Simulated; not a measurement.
Program: an electronic-structure code.

The input (input.yaml):

```yaml
crystal:
  periodic: [false, false, false]
  atoms:
    - { symbol: B, position_ang: [-1.194294, -1.37255, -0.578878] }
    - { symbol: Si, position_ang: [0.672993, -0.91317, -0.258803] }
    - { symbol: C, position_ang: [1.676236, 0.065396, -1.536958] }
    - { symbol: Al, position_ang: [-2.02632, 0.223164, 0.412719] }
    - { symbol: F, position_ang: [-3.559533, 0.991481, 0.551481] }
    - { symbol: C, position_ang: [-0.633014, 1.191069, 1.51569] }
    - { symbol: O, position_ang: [0.598365, 0.459235, 1.137435] }
    - { symbol: H, position_ang: [-1.458, -1.351782, -1.765411] }
    - { symbol: H, position_ang: [-1.528526, -2.389209, 0.004455] }
    - { symbol: H, position_ang: [1.672389, -1.754678, 0.538449] }
    - { symbol: H, position_ang: [2.018894, -0.624003, -2.332376] }
    - { symbol: H, position_ang: [2.568628, 0.552607, -1.10362] }
    - { symbol: H, position_ang: [1.039474, 0.833324, -2.012884] }
    - { symbol: H, position_ang: [-0.508432, 2.259432, 1.256755] }
    - { symbol: H, position_ang: [-0.784318, 1.085741, 2.606421] }
    - { symbol: H, position_ang: [1.422558, 0.721441, 1.609724] }
basis:
  gaussian: { orbitals: "6-31G" }
hamiltonian:
  xc: lda
neb:
  order_check: false
  images: 5
  f_tol: 0.05
  max_iterations: 8
  final_atoms:
    - { symbol: B, position: [-1.23351291, -1.28888111, -0.65410675] }
    - { symbol: Si, position: [0.63567066, -0.88704006, -0.2727387] }
    - { symbol: C, position: [1.80342063, -0.03773978, -1.50573596] }
    - { symbol: Al, position: [-2.08357294, 0.13734912, 0.5556793] }
    - { symbol: F, position: [-3.66623784, 0.68113434, 0.98168159] }
    - { symbol: C, position: [-0.67073574, 1.22007124, 1.51674586] }
    - { symbol: O, position: [0.57519731, 0.61457041, 0.98939846] }
    - { symbol: H, position: [-1.50578158, -1.06385923, -1.82132773] }
    - { symbol: H, position: [-1.55374218, -2.39722204, -0.26139085] }
    - { symbol: H, position: [1.50886772, -1.75849121, 0.63497981] }
    - { symbol: H, position: [2.14787167, -0.78195261, -2.24905927] }
    - { symbol: H, position: [2.70102349, 0.39350601, -1.02441978] }
    - { symbol: H, position: [1.26504967, 0.75833604, -2.05174469] }
    - { symbol: H, position: [-0.67950186, 2.29570861, 1.25608027] }
    - { symbol: H, position: [-0.68649629, 1.10078983, 2.6172161] }
    - { symbol: H, position: [1.41958017, 0.99121845, 1.33294136] }
  initial_path: idpp
```

Run as:

```bash
$ dft run input.yaml --threads 1 --pin off --max-ram 2048MiB --backend cpu --events-out ev --progress --plain --runs-dir out
```

Question: What does the program answer?

Answer: The program refused the input.

```
Error: 16 input errors — fix all and re-run
  1. invalid value for `neb.final_atoms`: atom 0 takes position alone, and under basis.gaussian position_ang alone
  2. invalid value for `neb.final_atoms`: atom 1 takes position alone, and under basis.gaussian position_ang alone
  3. invalid value for `neb.final_atoms`: atom 2 takes position alone, and under basis.gaussian position_ang alone
  4. invalid value for `neb.final_atoms`: atom 3 takes position alone, and under basis.gaussian position_ang alone
  5. invalid value for `neb.final_atoms`: atom 4 takes position alone, and under basis.gaussian position_ang alone
  6. invalid value for `neb.final_atoms`: atom 5 takes position alone, and under basis.gaussian position_ang alone
  7. invalid value for `neb.final_atoms`: atom 6 takes position alone, and under basis.gaussian position_ang alone
[...]
 14. invalid value for `neb.final_atoms`: atom 13 takes position alone, and under basis.gaussian position_ang alone
 15. invalid value for `neb.final_atoms`: atom 14 takes position alone, and under basis.gaussian position_ang alone
 16. invalid value for `neb.final_atoms`: atom 15 takes position alone, and under basis.gaussian position_ang alone
```

Time and hardware: the LDA/6-31G path search behind this (16 atoms in its input) lasted 0.03 s of wall time on one thread of Arm Neoverse V1. The host was shared, so the time is rough. The program was a development build.
